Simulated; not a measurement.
Results of a calculation; reference values are marked as such.
Trend from Rf2+ to Hs2+: ionisation energy by Delta-SCF between NIST ground configurations, and size. Level of theory: scalar-relativistic Kohn-Sham, PBEsol, spin-unpolarised, spherical densities, finite nucleus; Fermi nuclear charge, rms radius of each element as measured or else 0.836 A^(1/3) + 0.57 fm (a radial shooting solver on a logarithmic mesh with Libxc functionals).

| species | configuration | IE (eV) | NIST (eV) | kind | -e(HOMO) (eV) | r at 0.001 e/bohr^3 (bohr) |
|---|---|---|---|---|---|---|
| Rf2+ | [Rn] 5f14 7s2 | 24.124 | 23.84 | theory | 20.365 (7s) | 4.24 |
| Db2+ | [Rn] 5f14 6d2 7s1 | 24.494 | 23 | theory | 18.718 (6d) | 4.10 |
| Sg2+ | [Rn] 5f14 6d3 7s1 | 25.754 | 25.8 | semi-emp. | 20.216 (6d) | 4.07 |
| Bh2+ | [Rn] 5f14 6d4 7s1 | 26.952 | 26.7 | semi-emp. | 21.672 (6d) | 4.03 |
| Hs2+ | [Rn] 5f14 6d5 7s1 | 28.520 | 29.3 | semi-emp. | 23.096 (6d) | 3.98 |

Reference values: NIST Atomic Spectra Database (exp. = measured, semi-emp. = semi-empirical, theory = theoretical value adopted there). Spin polarisation and multiplet splitting are left out, so open shells lie too high by an amount that depends on their filling. Spin-orbit splitting is averaged out at the scalar-relativistic level.

Beside tabulated values, note that spin-unpolarised runs miss the spin-polarisation part of the exchange energy of open shells, and scalar-relativistic runs lack spin-orbit coupling.

Run times: 10 timed runs behind this needed 0.24 to 0.25 s of wall time each (median 0.24 s), on one thread (processor not recorded).
